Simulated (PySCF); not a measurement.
An unknown is described by computed data only.

Elements present: C, H, N and Si. Monoisotopic mass: 103.0274 u.

* Valence photoelectron: vertical ionisation energy: 9.09 eV [ΔSCF PBE0/def2-SVPD]
* 13C NMR: chemical shifts (computed TMS as zero) by class: 7.8 (2 C) ppm [GIAO B3LYP/pcSseg-2]
* Triplet: lowest triplet excitation (Tamm–Dancoff): 5.80 eV [TDA PBE0/def2-SVPD]
* Rotational structure: rotational constants A, B, C: 4.716, 2.954, 1.978 GHz [PBE0-D3(BJ)/def2-SVP]
* UV, strongest line: among the 10 lowest singlet transitions: S9 at 7.95 eV (156 nm, f = 0.074) [TDDFT PBE0/def2-SVPD]
* UV, first state: lowest singlet excitation: 6.12 eV (203 nm, f = 0.006) [TDDFT PBE0/def2-SVPD]
* XPS: Si2p3/2 106.6 (×2), C1s 290.2 (×2), N1s 403.9, Si1s 1846.5 (×2) eV [ΔSCF SCAN, pcX-2 on the ionised atom, pcseg-1 elsewhere, spin-free X2C, 2p3/2 from a spin–orbit splitting computed afterwards within the 2p shell]

The electronic properties come from PySCF, for the isolated species, density fitting. Levels stand in brackets. Isolated species at its PBE0-D3(BJ)/def2-SVP geometry (one conformer only). NMR classes are plain means over equivalent atoms (diastereotopic ones count apart unless rotation or inversion swaps them), as if these changed places fast.

Question: Which formula fits the mass and the elements?

Answer: C2H9NSi2 (calculated 103.0274). No other formula that holds each of these elements comes within 0.0003 u with a fitting electron parity and a possible valence count.

Question: What is the compound? Reason from the data.

Answer: Numbering: `[CH2:1]1[CH2:2][SiH2:3][NH:4][SiH2:5]1`. Its formula, C2H9NSi2, gives 1 degree of unsaturation: 1 ring and 0 π bonds in the structure found. 2 carbons fall into 1 class: ring sp3 carbon bound to silicon [C1/C2] (7.8 ppm, 2 C). The core levels belong to: Si2p3/2 106.6 eV, SiH2 silicon [Si3/Si5]; C1s 290.2 eV, sp3 carbon bound to silicon [C1/C2]; N1s 403.9 eV, nitrogen bridging silicon atoms [N4]; Si1s 1846.5 eV, SiH2 silicon [Si3/Si5]. The first electron is taken from the HOMO, whose largest Löwdin shares are 0.50 on the nitrogen bridging silicon atoms, 0.11 on each of 2 atoms of one kind (SiH2 silicon) and 0.07 on an Si–H hydrogen. The optimised geometry has point group C2 and is an asymmetric top. Structure: `[SiH2]1CC[SiH2]N1`. Computed isomers that give other values at the same levels: `C=N[SiH2]C[SiH3]` (rotational constant A: 5.015 GHz; this holds for the one conformer computed); `N[SiH2]/C=C/[SiH3]` (rotational constant A: 8.727 GHz; this holds for the one conformer computed). The assignments are read from this structure; whether some other isomer fits the data as well wasn't checked.

Time and hardware: 6 timed runs behind this (inputs of 14 atoms) took 32 to 97 s of wall time each (median 53 s), on one thread (processor not recorded). For example: PBE0-D3(BJ)/def2-SVP geometry optimisation (3 runs), 32 to 62 s each; B3LYP/pcSseg-2 NMR shielding, 58 s; TDDFT PBE0/def2-SVPD, 97 s. Each time covers all that its run computed.
